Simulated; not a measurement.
`CB(N)N` + H–F → `CB(N)F` + NH₃  (ligand exchange at a B–N bond)

Calculated with an electronic-structure code (gas phase, PBE0-D4/def2-TZVP geometries, no zero-point term in ΔE). CBS: MP2 limit from def2 TZ/QZ plus the TZ coupled-cluster correction, frozen cores. This one scheme is used for every species. DFT in def2-TZVPP. B3LYP here is the variant with VWN-RPA as its local correlation; programs differ in this. HSE06 is defined as in plane-wave codes. One conformer a species, not always the lowest.

`CB(N)N`:

```xyz
11

C    -0.412   -1.147    0.639
B     0.049    0.170   -0.107
N     0.988    0.089   -1.163
N    -0.463    1.425    0.302
H    -1.426   -1.070    1.038
H    -0.379   -2.028   -0.008
H     0.250   -1.351    1.488
H     1.352    0.882   -1.660
H     1.365   -0.787   -1.474
H    -1.131    1.511    1.045
H    -0.194    2.305   -0.100
```

H–F:

Z-matrix (Å, degrees):
```
F
H 1 0.920
```

`CB(N)F`:

```xyz
9

C    -0.601   -0.564   -0.861
B    -0.116   -0.037    0.532
N     0.960    0.834    0.718
F    -0.770   -0.443    1.638
H    -0.558   -1.657   -0.888
H    -0.020   -0.181   -1.703
H    -1.650   -0.296   -1.022
H     1.245    1.152    1.628
H     1.509    1.192   -0.041
```

NH₃:

```xyz
4

N    -0.259   -0.099    0.052
H     0.430   -0.505    0.673
H     0.040   -0.301   -0.895
H    -0.211    0.905    0.170
```

| level | ΔE (eV) |
| --- | --- |
| PBE0-D4 | -0.54 |
| B3LYP-D4 | -0.59 |
| B3LYP | -0.65 |
| HSE06 | -0.57 |
| BHLYP | -0.66 |
| HF/def2-TZVPP | -0.73 |
| MP2/def2-TZVPP | -0.52 |
| CCSD/def2-TZVPP | -0.59 |

**Question.** What does CCSD(T)/CBS give? (Estimate.)

**Answer.** The calculation gave: -0.53 eV. The listed levels differ from it by -0.01, -0.06, -0.12, -0.04, -0.13, -0.20, 0.01, -0.06 eV.

Largest T1 diagnostic among the species: 0.011.

At CCSD(T), def2-SVP lies −0.16 eV from the extrapolated value and def2-TZVPP −0.04 eV. The D4 term adds +0.06 eV with B3LYP and +0.03 eV with PBE0; it sums over pairs of atoms, weighted by their polarisabilities, and B3LYP, whose exchange is more repulsive, gets the larger term. In def2-TZVPP, CCSD(T) changes the Hartree–Fock value by +0.16 eV (the triples alone add +0.02 eV) and MP2 changes it by +0.21 eV.

CCSD(T)/CBS has its own doubt, a few kJ/mol and more with outer-core shells, so smaller differences from it don't rank the levels.

Wall-clock times of runs on species here (2 to 11 atoms): PBE0-D4/def2-TZVPP single point (4 runs), 0.15 to 2.8 s each on 2 threads; B3LYP-D4/def2-TZVPP single point (4 runs), 0.25 to 3.4 s each on 2 threads; CCSD(T)/def2-SVP single point (4 runs), 0.15 to 4 s each on 2 threads; CCSD(T)/def2-TZVPP single point (4 runs), 0.25 to 4 s each on 2 threads, plus one NVIDIA H100 GPU for 2 of the runs; PBE0-D4/def2-TZVP relaxation (4 runs), 0.76 to 66 s each on 2 threads; PBE0-D4/def2-TZVP vibrational analysis (4 runs), 1.2 s to 2.3 min each on 2 threads. The processor was AMD EPYC 7R13 (where recorded). Some hosts and some GPUs were shared, and the program was a development build.
